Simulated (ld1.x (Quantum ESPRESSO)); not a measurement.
**Logarithmic derivatives: Th (Z = 90), TM semilocal**

```
Element                 : Th
Generator               : ld1.x (Quantum ESPRESSO) 7.5
Type                    : norm-conserving Troullier–Martins (semilocal form)
Functional              : PBE
Relativity              : scalar-relativistic
Frozen core             : [Rn]
Valence charge          : 4
Reference configuration : 5f0 6d2 7s1.5 7p0 (charge +0.5)
Partial waves           : 7p (bound, empty): rc 4.10 bohr; 6d (bound): rc 2.75 bohr; 5f (bound, empty): rc 1.10 bohr; 7s (bound): rc 3.25 bohr
Local potential         : the s channel
Core correction         : a·sin(br)/r model core inside 1.15 bohr
```

The phase is arctan(r·u′/u) with u = r·R(r), unwrapped; energies in Ry, scanned from -3 to 5 Ry. A pole is an energy at which the radial function vanishes at the test radius. The pseudo phase is shifted by a multiple of π to meet the all-electron one at the reference energy, and phase errors are pseudo minus all-electron; the curves can meet again beyond the range given. Levels narrower than the energy grid can be missing from the lists of poles.

| channel | radius (bohr) | reference energy (Ry) | poles, all-electron | poles, pseudo | unbroken range about the reference energy with phases within 0.05 rad | phase error 1 Ry above the reference energy (rad) |
| --- | --- | --- | --- | --- | --- | --- |
| s | 4.46 | -0.50 | 0.00, 3.15 | -0.01, 2.03, 4.42 | below 0.6 | -0.031 |
| p | 4.46 | -0.24 | -1.91, 0.78, 4.24 | 0.61, 2.47 | -1.8 to 0.6 | -0.061 |
| d | 4.46 | -0.42 | -0.25, 2.11 | -0.25, 2.05 | below 0.7 | -0.021 |
| f | 4.46 | -0.49 | -0.47, 1.39, 4.21 | -0.47, 1.39, 4.20 | the whole range | +0.000 |

Phases in the p channel:

| E (Ry) | all-electron | pseudo |
| --- | --- | --- |
| -3.00 | 1.427 | -1.713 |
| -2.52 | 1.408 | -1.729 |
| -2.04 | 1.355 | -1.752 |
| -1.56 | -1.775 | -1.788 |
| -1.08 | -1.849 | -1.858 |
| -0.60 | -2.051 | -2.058 |
| -0.12 | -3.652 | -3.660 |
| 0.36 | -4.568 | -4.599 |
| 0.84 | -4.725 | -4.800 |
| 1.32 | -4.823 | -5.353 |
| 1.80 | -4.977 | -7.656 |
| 2.28 | -5.948 | -7.821 |
| 2.76 | -7.554 | -7.898 |
| 3.24 | -7.739 | -7.992 |
| 3.72 | -7.808 | -8.383 |
| 4.20 | -7.851 | -10.684 |
| 4.68 | -7.887 | -10.898 |

Cost: the calculation behind this took 3.3 s on one thread (processor not recorded).
